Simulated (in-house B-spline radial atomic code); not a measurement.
Whole-atom quantities along the 37-electron series, configuration 1s2 2s2 2p6 3s2 3p6 3d10 4s2 4p6 4d3/2(1). Breit and QED terms are first order and not part of the total energy; the density at the nucleus is averaged over the nuclear charge. Computed with an all-electron radial atomic-structure program (B-spline basis): Dirac-Hartree-Fock, jj configuration that fills j = l - 1/2 first, finite nuclei.

| ion | Z | E/Z² (Eh) | Σ<r²> (bohr²) | n(0)/Z³ (bohr⁻³) | Lamb diamagnetic shielding (ppm) | repulsion over attraction | Breit energy (eV) | self-energy (eV) | vacuum polarisation (eV) |
| --- | --- | --- | --- | --- | --- | --- | --- | --- | --- |
| Np56+ | 93 | -3.0533 | 1.3278 | 7.3624 | 12197.8 | 0.070196 | 998.55 | 966.97 | -232.03 |
| Pu57+ | 94 | -3.067 | 1.2884 | 7.6256 | 12417.2 | 0.069253 | 1037.21 | 1013.36 | -246.79 |
| Am58+ | 95 | -3.081 | 1.2506 | 8.0152 | 12642.1 | 0.068315 | 1077.17 | 1061.92 | -262.85 |
| Cm59+ | 96 | -3.0952 | 1.2142 | 8.5199 | 12872.8 | 0.067382 | 1118.45 | 1112.71 | -280.29 |
| Bk60+ | 97 | ? | ? | ? | ? | ? | ? | ? | ? |
| Cf61+ | 98 | ? | ? | ? | ? | ? | ? | ? | ? |
| Es62+ | 99 | -3.1384 | 1.1132 | 9.9492 | 13592.5 | 0.064653 | 1250.02 | 1279.13 | -338.98 |
| Fm63+ | 100 | -3.1532 | 1.082 | 10.462 | 13843.2 | 0.063763 | 1296.65 | 1339.7 | -361.14 |
| Md64+ | 101 | -3.1682 | 1.052 | 11.043 | 14100.3 | 0.062878 | 1344.8 | 1403.12 | -384.97 |
| No65+ | 102 | -3.1834 | 1.023 | 11.664 | 14363.8 | 0.062001 | 1394.48 | 1469.56 | -410.44 |
| Lr66+ | 103 | -3.1988 | 0.99503 | 12.265 | 14633.2 | 0.061133 | 1445.69 | 1539.19 | -437.42 |
| Rf67+ | 104 | -3.2145 | 0.96805 | 12.971 | 14910.5 | 0.060269 | 1498.63 | 1612.35 | -466.56 |
| Db68+ | 105 | -3.2304 | 0.94199 | 13.726 | 15195.2 | 0.059411 | 1553.28 | 1689.29 | -497.79 |
| Sg69+ | 106 | -3.2466 | 0.91682 | 14.536 | 15487.9 | 0.058559 | 1609.73 | 1770.34 | -531.25 |
| Bh70+ | 107 | ? | ? | ? | ? | ? | ? | ? | ? |
| Hs71+ | 108 | -3.2799 | 0.86897 | 16.366 | 16099.4 | 0.056867 | 1728.35 | 1944.92 | -605.79 |
| Mt72+ | 109 | -3.2969 | 0.84624 | 17.253 | 16417.1 | 0.056034 | 1790.51 | 2038.02 | -646.49 |

Problem. Fill in the row of Bk60+.

Solution. E/Z² (Eh): -3.1094; Σ<r²> (bohr²): 1.1793; n(0)/Z³ (bohr⁻³): 8.9781; Lamb diamagnetic shielding (ppm): 13107.5; repulsion over attraction: 0.066463; Breit energy (eV): 1160.96; self-energy (eV): 1165.78; vacuum polarisation (eV): -298.63.

Problem. Fill in the row of Cf61+.

Solution. E/Z² (Eh): -3.1238; Σ<r²> (bohr²): 1.1456; n(0)/Z³ (bohr⁻³): 9.4372; Lamb diamagnetic shielding (ppm): 13347.2; repulsion over attraction: 0.065554; Breit energy (eV): 1204.79; self-energy (eV): 1221.2; vacuum polarisation (eV): -318.1.

Problem. Fill in the row of Bh70+.

Solution. E/Z² (Eh): -3.2631; Σ<r²> (bohr²): 0.89249; n(0)/Z³ (bohr⁻³): 15.404; Lamb diamagnetic shielding (ppm): 15789; repulsion over attraction: 0.057711; Breit energy (eV): 1668.05; self-energy (eV): 1855.82; vacuum polarisation (eV): -567.13.

Problem. With what power of Z does the column «Σ<r²> (bohr²)» change over this range?

Solution. A fit of the logarithm of its size against log Z from Z = 93 to 109 has slope -2.84. Unscreened non-relativistic hydrogenic orbitals would give -2.

Timing: 17 timed runs behind this took 0.31 to 1 s of wall time each (median 0.51 s), on one thread (processor not recorded).
